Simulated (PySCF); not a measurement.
Simulated absorption spectrum

Compound: C5H7FO2S.
SMILES: `C[C@@H]1CC(F)=CS1(=O)=O`

Theory: PySCF 2.14.0, density-fitted response routines, TDDFT PBE0/def2-SVPD, vertical, gas phase, core orbitals frozen in the response. One conformer (not necessarily the lowest) at the GFN2-xTB geometry, without solvent, vibrations or thermal averaging.

Each state is given a Gaussian of 0.5 eV full width at half maximum, with ε(max) = 2.175×10⁸ f / Δν̃ (Δν̃ the width in cm⁻¹). The width is an assumption, not a result. The curve ends short of the highest state used, and states not computed would add to its high-energy end.

E (eV), ε (L mol⁻¹ cm⁻¹) and a bar:
```
     5.64          1 
     5.66          1 
     5.69          2 
     5.72          3 
     5.74          4 
     5.77          6 
     5.80          9 
     5.82         11 
     5.85         17 
     5.88         25 
     5.90         33 
     5.93         48 
     5.95         61 
     5.98         87 
     6.01        121 #
     6.03        151 #
     6.06        208 #
     6.09        282 ##
     6.11        344 ##
     6.14        457 ###
     6.17        600 ###
     6.19        713 ####
     6.22        915 #####
     6.24       1071 ######
     6.27       1341 #######
     6.30       1654 #########
     6.32       1886 ##########
     6.35       2265 ############
     6.38       2677 ###############
     6.40       2964 ################
     6.43       3405 ###################
     6.46       3844 #####################
     6.48       4126 #######################
     6.51       4522 #########################
     6.53       4758 ##########################
     6.56       5057 ############################
     6.59       5277 #############################
     6.61       5374 ##############################
     6.64       5436 ##############################
     6.67       5399 ##############################
     6.69       5319 #############################
     6.72       5124 ############################
     6.75       4850 ###########################
     6.77       4632 ##########################
     6.80       4265 ########################
     6.82       4005 ######################
     6.85       3605 ####################
     6.88       3214 ##################
     6.90       2966 ################
     6.93       2628 ##############
     6.96       2338 #############
     6.98       2175 ############
     7.01       1980 ###########
     7.03       1882 ##########
     7.06       1780 ##########
     7.09       1726 ##########
```

(1) Locate the maxima and give the states behind the curve.

(2) Coming from long wavelengths, where does ε first pass 100 L mol⁻¹ cm⁻¹?

(3) On this curve, what absorbance would a 10⁻⁵ mol/L sample give at 193 nm over a 1 cm path?

Answers

(1) 187 nm (6.64 eV), ε about 5400, made up of S2 (97%) (ε in L mol⁻¹ cm⁻¹; maxima over ε = 5, shares over 10%). The states used: S1 6.39 eV (f 0.0059); S2 6.65 eV (f 0.098); S3 7.28 eV (f 0.030); S4 7.45 eV (f 0.0024); S5 7.62 eV (f 0.0033); S6 7.69 eV (f 0.0026).

(2) At about 207 nm (5.99 eV), 0.40 eV below S1.

(3) 193 nm is 6.424 eV, where ε is about 3300 L mol⁻¹ cm⁻¹, so A = ε c l ≈ 0.033 (Beer–Lambert, with the gas-phase spectrum and the assumed width).

Cost: the TDDFT PBE0/def2-SVPD run behind this (16 atoms in its input) took 59 s (wall time) on one thread of Arm Neoverse V1, with a peak memory of 1 GiB. The host was shared with other jobs.
